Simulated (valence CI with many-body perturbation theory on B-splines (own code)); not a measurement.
Db⁷²⁺ in brief

Method: configuration interaction combined with many-body perturbation theory (CI+MBPT): five valence electrons over a frozen Dirac-Fock core [Ar] 3d10, a basis of 9 s, 9 p, 8 d, 6 f, 3 g, 1 h functions for each j, with the one-electron correlation potential Σ1 (screened to all orders), the two-electron term Σ2, the three-electron term Σ3, Breit, model QED; selected single and double excitations, second order for the rest (own B-spline code, finite nucleus).

The last digits are not significant, and no measured levels were compared; by estimate large intervals hold to a few tenths of a per cent, small ones and those within an open d or f shell to about a per cent. Among the levels kept, up to 560 cm⁻¹ of a level comes from second order outside the variational space, and about a tenth of that is noise between levels of different J, which matters for small intervals.

Levels are named by their leading jj configuration (3d3/2^4 stands for four electrons in 3d with j = 3/2), which in mixed levels can hold well under half, so a name can repeat and another be missing.

Rates and lifetimes use the calculated energies. Strong lines usually hold to 10 to 20 %, long lifetimes can be off by a factor of two.

Task: What is the ground level?

Result: (4s^2 4p1/2^2 4p3/2) J=3/2, composition 49 % 4s2 4p3 2P° + 28 % 4s2 4p3 2D° + 23 % 4s2 4p3 4S°, g = 1.329.

Task: What is the ionisation energy?

Result: 5536.3 eV; NIST lists 5530 ± 70 eV (theoretical).

Task: Where does the other parity begin?

Result: At (4s^2 4p1/2^2 4d3/2) J=3/2, 270.6 eV.

Task: What are the static dipole polarisabilities of the lowest levels?

Result: (4s^2 4p1/2^2 4p3/2) J=3/2 0.00455 (tensor 0.00017) bohr³, of which the core gives 0.000368.

Task: Among levels below 1362.8 eV, which E1 lines absorb most strongly from the ground level?

Result: to (4s^2 4p1/2 4p3/2 4d3/2) J=5/2 at 1.318 nm, f = 0.904; to (4s^2 4p1/2 4p3/2 4d3/2) J=3/2 at 1.312 nm, f = 0.885; to (4s 4p1/2^2 4p3/2^2) J=3/2 at 1.446 nm, f = 0.370.

Task: Name the longest-lived excited levels whose lifetime is computed, and their main decay.

Result: (4s^2 4p1/2 4p3/2 4d5/2) J=9/2 at 1040.0 eV lives 1.95 ns, mostly by E2 to (4s^2 4p1/2^2 4d5/2) J=5/2; (4s^2 4p1/2 4p3/2^2) J=1/2 at 658.5 eV lives 648 ps, mostly by M1 to (4s^2 4p1/2^2 4p3/2) J=3/2; (4s^2 4p1/2 4p3/2^2) J=3/2 at 638.8 eV lives 426 ps, mostly by M1 to (4s^2 4p1/2^2 4p3/2) J=3/2.

Task: How well does LS coupling describe the low levels?

Result: Among the lowest 20 levels the leading LS term, summed over configurations, holds 55 % on average. For single configurations the figures are 54 % in LS and 98 % in jj coupling. Terms mix most in the J = 5/2 level at 406.7 eV, where the leading one holds 36 %.

Run time: the run behind this needed 3.8 min on one thread of Intel Xeon Platinum 8488C (Sapphire Rapids). The host was shared with other jobs, which can slow a run.
